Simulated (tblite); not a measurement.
Compound: C₆H₁₂BClSi.
SMILES with atom numbers: `[CH3:1][C:2]1=[CH:3][SiH2:4][C@H:5]1[BH:6][CH2:7][CH2:8][Cl:9]` (hydrogens: H10, H11, H12 on C1; H13 on C3; H14, H15 on Si4; H16 on C5; H17 on B6; H18, H19 on C7; H20, H21 on C8)

Computed with GFN2-xTB (tblite), gas phase: L-BFGS steps from a force-field or distance-geometry start until the largest atomic force falls under 0.01 eV/Å.

At the end of the run (lengths in Å): Si4–C5 1.983, C5–B6 1.526, C3–Si4 1.874, C8–H20 1.091, C1–H11 1.088, C5–H16 1.091, B6–C7 1.594, Si4–C5–B6 106.7°, C3–C2–C5 106.2°, C2–C5–Si4 86.0°, C5–B6–C7 119.7°, C1–C2–C3–Si4 -179°, C2–C3–Si4–C5 -1°, C3–Si4–C5–B6 -120°, H17–B6–C5–Si4 81°, H17–B6–C7–C8 -38°.

Task: These geometries were met on the way; a selection of coordinates is given. Order them by energy above the end point, lowest first.
A. Si4–C5 1.956, C5–B6 1.547, C3–Si4 1.884, C8–H20 1.089, C1–H11 1.088, C5–H16 1.093, B6–C7 1.586, Si4–C5–B6 115.0°, C3–C2–C5 107.3°, C2–C5–Si4 85.6°, C5–B6–C7 118.1°, C1–C2–C3–Si4 -176°, C2–C3–Si4–C5 0°, C3–Si4–C5–B6 -120°, H17–B6–C5–Si4 41°, H17–B6–C7–C8 -14°
B. Si4–C5 1.810, C5–B6 1.598, C3–Si4 1.816, C8–H20 1.127, C1–H11 1.124, C5–H16 1.121, B6–C7 1.592, Si4–C5–B6 115.1°, C3–C2–C5 97.4°, C2–C5–Si4 93.0°, C5–B6–C7 114.9°, C1–C2–C3–Si4 179°, C2–C3–Si4–C5 -1°, C3–Si4–C5–B6 -118°, H17–B6–C5–Si4 11°, H17–B6–C7–C8 10°
C. Si4–C5 1.944, C5–B6 1.541, C3–Si4 1.877, C8–H20 1.080, C1–H11 1.092, C5–H16 1.083, B6–C7 1.564, Si4–C5–B6 113.1°, C3–C2–C5 102.4°, C2–C5–Si4 88.5°, C5–B6–C7 112.9°, C1–C2–C3–Si4 180°, C2–C3–Si4–C5 -1°, C3–Si4–C5–B6 -118°, H17–B6–C5–Si4 14°, H17–B6–C7–C8 5°
D. Si4–C5 1.957, C5–B6 1.540, C3–Si4 1.879, C8–H20 1.090, C1–H11 1.087, C5–H16 1.092, B6–C7 1.583, Si4–C5–B6 118.9°, C3–C2–C5 106.9°, C2–C5–Si4 85.7°, C5–B6–C7 119.8°, C1–C2–C3–Si4 180°, C2–C3–Si4–C5 0°, C3–Si4–C5–B6 -115°, H17–B6–C5–Si4 61°, H17–B6–C7–C8 -29°
E. Si4–C5 1.944, C5–B6 1.552, C3–Si4 1.879, C8–H20 1.090, C1–H11 1.089, C5–H16 1.101, B6–C7 1.573, Si4–C5–B6 112.3°, C3–C2–C5 105.7°, C2–C5–Si4 86.6°, C5–B6–C7 115.3°, C1–C2–C3–Si4 -178°, C2–C3–Si4–C5 0°, C3–Si4–C5–B6 -121°, H17–B6–C5–Si4 30°, H17–B6–C7–C8 -11°

Result: D (0.144 eV), A (0.234 eV), E (0.382 eV), C (0.657 eV), B (1.222 eV).

```tsv
step	E above end (eV)	rms distance from the end, all atoms (Å)	largest force (eV/Å)	rms shift of all bonds from the end (Å)
43	0.144	0.589	0.173	0.007
15	0.234	0.713	0.206	0.009
6	0.382	0.729	0.498	0.013
2	0.657	0.735	1.080	0.016
0	1.222	0.737	4.905	0.047
```

Rows stand in the order of the answer.

The GFN2-xTB geometry optimisation behind this (21 atoms in its input) needed 2.9 s of wall time on one thread of Arm Neoverse N1, with a peak memory of 0.18 GiB. The host was shared with other jobs, which can slow a run.
